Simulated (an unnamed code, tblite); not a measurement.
Cost and result up the ladder for [SnMe3]- (C₃H₉Sn⁻) (13 atoms). Charge -1, multiplicity 1. Geometry: PBE0-D4/def2-SVPD.

```xyz
13

Sn    0.9672    0.8587   -0.0548
C     0.3157   -0.1465    1.8536
H     1.1512   -0.6804    2.3363
H    -0.4847   -0.8778    1.6418
H    -0.0760    0.5912    2.5743
C     0.9650   -1.0776   -1.2073
H     0.0293   -1.6322   -1.0137
H     1.8118   -1.7192   -0.9107
H     1.0400   -0.8983   -2.2929
C    -1.1522    1.3372   -0.6526
H    -1.2133    1.5836   -1.7261
H    -1.5493    2.1951   -0.0850
H    -1.8047    0.4663   -0.4629
```

The unnamed code on 4 threads of Arm Neoverse V1 on a shared host; xTB runs through tblite. Times are rough, summed over both states, and most runs start from the orbitals of an earlier one. PBE0-D4/def2-TZVPD serves as the yardstick here, not as an exact answer. The other state is a doublet.

In the def2 sets Sn takes a core potential; there is no spin–orbit coupling. The xTB rows come from tblite.

Raw xTB energies of ions are shifted by several eV.

```
                          level  functions  wall time  vertical IE (eV)  difference from PBE0-D4/def2-TZVPD (eV)                       remarks
                       GFN2-xTB         30          –              7.07                                     5.09                             –
                       GFN1-xTB         39          –              7.62                                     5.63                             –
PBE-D4/def2-TZVPD (with forces)        248      7.3 s              1.98                                     0.00  HOMO above zero (-1 singlet)
             PBE0-D4/def2-TZVPD        248       11 s              1.98                                     0.00                             –
           r2SCAN-D4/def2-TZVPD        248       15 s              1.93                                    -0.05  HOMO above zero (-1 singlet)
```
